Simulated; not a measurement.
`C/N=[CH]\[GeH3]` + `CC#CO` → `CC#C[O][GeH3]` + `C=NC`  (ligand exchange at a Ge–C bond)

Computed with an electronic-structure code on PBE0-D4/def2-TZVP structures; ΔE is electronic, products minus reactants. CCSD(T)/CBS is the MP2 limit (def2-TZVPP, def2-QZVPP) plus CCSD(T) − MP2 in def2-TZVPP, frozen cores. Functionals use def2-TZVPP. B3LYP here is the variant with VWN-RPA as its local correlation; programs differ in this. For Ge outer-core shells are correlated without core-valence functions, which leaves a few kJ/mol of doubt a bond. Scalar relativity is left out up to krypton. One conformer a species, not always the lowest.

```tsv
level	ΔE (kcal/mol)
r2SCAN-D4	-14.2
B3LYP-D4	-15.2
```

Task: What does CCSD(T)/CBS give? (An estimate is asked.)

Result: the program gave: -14.1 kcal/mol. The listed levels differ from it by -0.1, -1.1 kcal/mol.

Largest T1 diagnostic among the species: 0.012.

In def2-TZVPP, CCSD(T) changes the Hartree–Fock value by +5.1 kcal/mol (the triples alone add +0.5 kcal/mol) and MP2 changes it by +4.4 kcal/mol. From PBE to PBE0 (25 % exact exchange), in def2-TZVPP and without D4, ΔE moves by −0.8 kcal/mol.

CCSD(T)/CBS has its own doubt, a few kJ/mol and more with outer-core shells, so smaller differences from it don't rank the levels.

Wall times of runs on species here (8 to 11 atoms): PBE0-D4/def2-TZVPP single point (4 runs), 1.5 to 3.3 s each; CCSD(T)/def2-TZVPP single point (4 runs), 21 s to 4.4 min each. They ran on 2 to 4 threads of Arm Neoverse V1 or Intel Xeon Platinum 8488C (where recorded). Some hosts were shared, so the times are rough. The program was a development build.
